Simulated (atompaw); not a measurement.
# Pseudopotential generation for Re: PAW (atompaw), PBE, scalar-relativistic.

atompaw 4.2.0.5 was run on this input:

```
Re 75
GGA-PBE scalarrelativistic loggrid 2001 logderivrange -6 5 276
6 6 5 4 0 0
6 0 1.5
6 1 0.5
5 2 5
0 0 0
c
c
c
c
c
v
c
c
c
v
v
c
c
v
c
2
2.85 2.25 2.80 2.30
y
1.7
n
n
y
0.05
n
custom polynom2 7 10 vanderbiltortho sinc
bessel
2.85
2.85
1.75
2.10
2.85
2.85
PWSCFOUT
UPFDX 0.0125d0 UPFXMIN -7.d0 UPFZMESH 75.d0
END
```

Command:

```bash
atompaw < Re.input > Re.log
```

Output (summary file):

```
Completed calculations for Re (AE)

 Exchange-correlation type: GGA, Perdew-Burke-Ernzerhof

 Radial integration grid is logarithmic
 r0 =   9.1227854E-05 h =   6.8420890E-03   n =      2001 rmax =   8.0000000E+01

 Scalar relativistic calculation

 AEatom converged in  41 iterations
   nz     =  75.00
   delta  =       1.590265051124E-15

 All Electron Orbital energies:
  n  l      occupancy      energy
  1  0      2.0000000E+00 -5.2675429E+03
  2  0      2.0000000E+00 -9.1333234E+02
  3  0      2.0000000E+00 -2.1150326E+02
  4  0      2.0000000E+00 -4.4189647E+01
  5  0      2.0000000E+00 -6.3307101E+00
  6  0      1.5000000E+00 -4.8079213E-01
  2  1      6.0000000E+00 -7.9696233E+02
  3  1      6.0000000E+00 -1.7719573E+02
  4  1      6.0000000E+00 -3.2938973E+01
  5  1      6.0000000E+00 -3.5204015E+00
  6  1      5.0000000E-01 -1.2879137E-01
  3  2      1.0000000E+01 -1.3833550E+02
  4  2      1.0000000E+01 -1.8831007E+01
  5  2      5.0000000E+00 -4.5361296E-01
  4  3      1.4000000E+01 -3.1740600E+00

 Total energy
   Total                    :   -33384.28243514741916

 ---
 Completed calculations for Re (SC)

 Exchange-correlation type: GGA, Perdew-Burke-Ernzerhof

 Radial integration grid is logarithmic
 r0 =   9.1227854E-05 h =   6.8420890E-03   n =      2001 rmax =   8.0000000E+01

 Scalar relativistic calculation

 SCatom converged in   4 iterations
   nz     =  75.00
   delta  =       5.428898417456E-15

 Valence Electron Orbital energies:
  n  l      occupancy      energy
   6  0      1.5000000E+00 -4.8079212E-01
   5  1      6.0000000E+00 -3.5204015E+00
   6  1      5.0000000E-01 -1.2879137E-01
   5  2      5.0000000E+00 -4.5361296E-01

 Total energy
   Total                    :   -33384.28243513586494
   Valence                  :     -750.44020425932649

 PAW parameters:
       lmax =            2
         rc =    2.8573610486643330
        irc =         1514
   rc_shape =    2.2642851434291624
    rc_vloc =    2.8185254852898844
    rc_core =    2.3112446404695830
   Vloc: truncated form - Vps(r)=A.sin(qr)/r for r<rc
   Projector type: improved polynomial pseudization + Vanderbilt ortho.
   Sinc^2 compensation charge shape zeroed at   2.2643E+00

 Number of basis functions     6
 No.   n  nodes  l      Energy         Cp coeff         Occ
  1    6    5    0   -0.4807921E+00  0.1965779E+02  0.1500000E+01
  2  999    6    0    0.1700000E+01  0.3461393E+00  0.0000000E+00
  3    5    3    1   -0.3520402E+01 -0.6559732E+00  0.6000000E+01
  4    6    4    1   -0.1287914E+00 -0.3972896E+02  0.5000000E+00
  5    5    2    2   -0.4536130E+00 -0.4043987E+02  0.5000000E+01
  6  999    3    2    0.5000000E-01 -0.3756691E+01  0.0000000E+00

 Eigenvalues of overlap operator (in the basis of projectors):
    1        9.52562813E-02
    2        1.18703010E+00
    3        1.27050261E+00
    4        1.26401525E+01
    5        2.38830645E+01
    6        1.52996412E+03

 Orbital leakage outside PAW augmentation regions
   orb  is_core?  %out_of_sphere
   1 0    T           0.00
   2 0    T           0.00
   3 0    T          -0.00
   4 0    T           0.00
   5 0    T           0.02
   6 0    F          50.97
   2 1    T           0.00
   3 1    T           0.00
   4 1    T           0.00
   5 1    F           0.26
   6 1    F          84.40
   3 2    T          -0.00
   4 2    T           0.00
   5 2    F          12.86
   4 3    T           0.01

 Summary of PAW energies
   Total valence energy     :   -750.44024702505646
   Smooth energy            :     37.58082665066190
   One center               :   -788.02107367571841
   Smooth kinetic           :     22.92470390505125
   Vloc energy              :     15.56444085927275
   Smooth exch-corr         :     -7.76009971232502
   One-center xc            :   -652.91074941001489
```

The run took about 15 s on one core of a shared server CPU.
